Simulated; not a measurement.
Po I, 84 electrons, occupied as [Xe] 4f14 5d10 6s1.5 6p4 7s0.5 (fractional occupations, a model configuration). Method: Dirac Kohn-Sham, BP86, spin-unpolarised, spherical densities, finite nucleus; open shells are shared between the two j in proportion to 2j + 1; Fermi nuclear charge, rms radius 5.5628 fm; computed with a radial shooting solver on a logarithmic mesh with Libxc functionals.

Normalised radial functions P(r) = r R(r) (large component), r in bohr:

r,5d3/2,6p1/2,6p3/2
0.002251,0.0002,0.0105,0.0026
0.00315,0.0005,0.0152,0.0048
0.004409,0.0010,0.0222,0.0085
0.00612,0.0023,0.0323,0.0148
0.008564,0.0051,0.0471,0.0252
0.01198,0.0114,0.0668,0.0410
0.01664,0.0247,0.0892,0.0619
0.02328,0.0523,0.1088,0.0856
0.03232,0.1028,0.1108,0.1006
0.04522,0.1874,0.0744,0.0879
0.06328,0.2967,-0.0130,0.0267
0.08784,0.3746,-0.1185,-0.0715
0.1229,0.3131,-0.1537,-0.1400
0.172,0.0151,-0.0250,-0.0722
0.2388,-0.3918,0.1781,0.1120
0.3341,-0.5377,0.1911,0.1977
0.4638,-0.1273,-0.0916,0.0038
0.6491,0.6065,-0.3465,-0.2776
0.9083,1.0457,-0.1700,-0.2442
1.261,0.9197,0.3160,0.1423
1.764,0.5065,0.6838,0.5511
2.449,0.1828,0.6822,0.6710
3.427,0.0381,0.4279,0.5043
4.796,0.0040,0.1708,0.2480
6.658,0.0002,0.0424,0.0802
9.316,0.0000,0.0053,0.0143
13.04,0.0000,0.0003,0.0011
18.1,0.0000,0.0000,0.0000

5d3/2: eigenvalue -37.948 eV, 2 radial nodes at r = 0.174, 0.493 bohr, <r> = 1.15 bohr, 90 % of the charge inside 1.72 bohr. 6p1/2: eigenvalue -9.497 eV, 4 radial nodes at r = 0.0607, 0.179, 0.425, 1.03 bohr, <r> = 2.46 bohr, 90 % of the charge inside 3.66 bohr. 6p3/2: eigenvalue -6.843 eV, 4 radial nodes at r = 0.0697, 0.198, 0.466, 1.14 bohr, <r> = 2.83 bohr, 90 % of the charge inside 4.23 bohr.

Time and hardware: the calculation behind this took 0.15 s on one thread (processor not recorded).
